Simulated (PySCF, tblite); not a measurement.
Isomers of C6H6O2. Computed with GFN2-xTB (tblite): harmonic, unscaled wavenumbers at the GFN2-xTB geometry, gas phase. Against measured fundamentals such values can be off by several per cent, at times by over 20. One conformer each.

Electronic energies: PBE0/pcSseg-1 single points on the GFN2-xTB geometries (PySCF, gas phase).

| SMILES | electronic energy, lowest = 0 (kJ/mol) |
| --- | --- |
| C#CCC(=C)C(=O)O | 204.6 |
| C#C/C=C\C(=O)OC | 234.2 |
| C=C=C=C(C)C(=O)O | 189.6 |
| Oc1cccc(O)c1 | 0.0 |
| CCC#CC(=O)C=O | 248.0 |
| O=COC1=CC=CC1 | 99.9 |
| CC(=O)c1ccco1 | 52.1 |
| Cc1cc(=O)cco1 | 48.4 |

Task: How do GFN2-xTB zero-point energies change the relative energies?

Result: 
```tsv
SMILES	ZPE (kJ/mol)	of it from modes above 1550 cm⁻¹	electronic (kJ/mol)	with ZPE, lowest = 0 (kJ/mol)	lowest mode (cm⁻¹)	rings
Oc1cccc(O)c1	275.9	135.2	0.0	0.0	213	1
Cc1cc(=O)cco1	275.0	140.0	48.4	47.4	71	1
CC(=O)c1ccco1	274.6	122.0	52.1	50.8	71	1
O=COC1=CC=CC1	272.8	129.4	99.9	96.7	43	1
C=C=C=C(C)C(=O)O	263.2	145.6	189.6	176.9	37	0
C#CCC(=C)C(=O)O	266.0	148.3	204.6	194.7	36	0
C#C/C=C\C(=O)OC	264.3	144.4	234.2	222.6	36	0
CCC#CC(=O)C=O	265.0	141.6	248.0	237.1	11	0
```

The zero-point energies span 12.7 kJ/mol, from `C=C=C=C(C)C(=O)O` to `Oc1cccc(O)c1`. The order is unchanged.

Task: And how do the electronic energies of GFN2-xTB itself compare?

Result: `Oc1cccc(O)c1` 0.0; `Cc1cc(=O)cco1` 38.5; `CC(=O)c1ccco1` 32.2; `O=COC1=CC=CC1` 72.9; `C=C=C=C(C)C(=O)O` 214.1; `C#CCC(=C)C(=O)O` 221.5; `C#C/C=C\C(=O)OC` 224.6; `CCC#CC(=O)C=O` 278.4 kJ/mol, lowest = 0. Against the energies above, taken from the same isomer `Oc1cccc(O)c1`, the largest difference is 30.4 kJ/mol.

Task: What do entropy and thermal enthalpy add at 298.15 K and 1 bar (rigid rotor, harmonic oscillator, one conformer each)?

Result: 
```tsv
SMILES	point group	symmetry number	S (J/(mol K))	H − H(0) (kJ/mol)	ZPE + H − H(0) − TS (kJ/mol)
Oc1cccc(O)c1	C2v	2	330.7	20.21	197.6
Cc1cc(=O)cco1	Cs	1	352.0	21.44	191.4
CC(=O)c1ccco1	Cs	1	357.3	21.84	189.9
O=COC1=CC=CC1	Cs	1	351.1	20.97	189.1
C=C=C=C(C)C(=O)O	Cs	1	399.1	26.73	171.0
C#CCC(=C)C(=O)O	C1	1	386.8	25.11	175.8
C#C/C=C\C(=O)OC	Cs	1	396.5	26.29	172.4
```

Not tabulated: `CCC#CC(=O)C=O` (lowest mode only 11 cm⁻¹).

Wall-clock times with 14 atoms in the input, where recorded: PBE0/pcSseg-1 NMR shielding in PySCF (8 runs), 15 to 78 s each. They ran on one thread of various Arm Neoverse and Intel Xeon processors (where recorded). Each time covers all that its run computed. Some hosts were shared with other jobs.
